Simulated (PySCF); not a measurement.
## [Cr(CN)5]2-: what the settings change

[Cr(CN)5]2-: Cr(III) (d3), charge -2. The structure is a PBE0-D3(BJ)/def2-SVP, IEF-PCM water geometry optimised for multiplicity 4; coordination square pyramidal, point group C4v, metal–donor distances 1.98–2.05 Å.

The d shell alone is too small an active space for [Cr(CN)5]2- (an active orbital has only 0.69 squared overlap with the free ion's shell): its levels, fitted parameters, g values and moments show what this model gives and aren't sound predictions.

```
11

Cr    0.000    0.000    0.000
C     2.048    0.000   -0.144
N     3.212    0.000   -0.222
C    -2.048    0.000   -0.144
N    -3.212    0.000   -0.222
C     0.000   -2.048   -0.144
N     0.000   -3.212   -0.222
C     0.000    2.048   -0.144
N     0.000    3.212   -0.222
C     0.000    0.000    1.977
N     0.000    0.000    3.143
```

Method (PySCF 2.14, density fitting): CASSCF(3,5) with orbitals averaged over all microstates of the shell, strongly contracted NEVPT2 on the averaged canonical orbitals; basis x2c-TZVPall on the metal, x2c-SVPall elsewhere; spin-free X2C; IEF-PCM water; spin-orbit coupling by state interaction with the mean-field operator over all roots.

Base run: NEVPT2 ground state 4B1, next 2A1 at 15890, then 2B1 at 16187 cm⁻¹, B(CASSCF) 907, ζ 238 cm⁻¹, D 0.34 cm⁻¹, g 1.974 1.974 1.987, μeff(300 K) 3.85 μB.

**Question.** What happens with the basis x2c-TZVPall on all atoms?

**Answer.** NEVPT2 ground state 4B1, next 2A1 at 15792, then 2B1 at 16094 cm⁻¹, B(CASSCF) 913, ζ 239 cm⁻¹, D 0.35 cm⁻¹, g 1.973 1.973 1.986, μeff(300 K) 3.85 μB. It took 81 s against 24 s on a shared host of the same kind.

**Question.** What happens with orbitals averaged over the highest spin alone?

**Answer.** NEVPT2 ground state 4B1, next 2A1 at 16147, then 4E at 16306 cm⁻¹, B(CASSCF) 941, ζ 246 cm⁻¹, D 0.37 cm⁻¹, g 1.972 1.972 1.985, μeff(300 K) 3.85 μB.

NEVPT2 lifts 4E from 14326 to 16633 cm⁻¹; on the d shell alone such lifts tend to overshoot. NEVPT2 on the d shell alone tends to put d–d bands too high for such charged or covalently bound ions.

Hardware used for the timed runs behind this: one thread of Arm Neoverse V1. The machines were shared with other jobs.
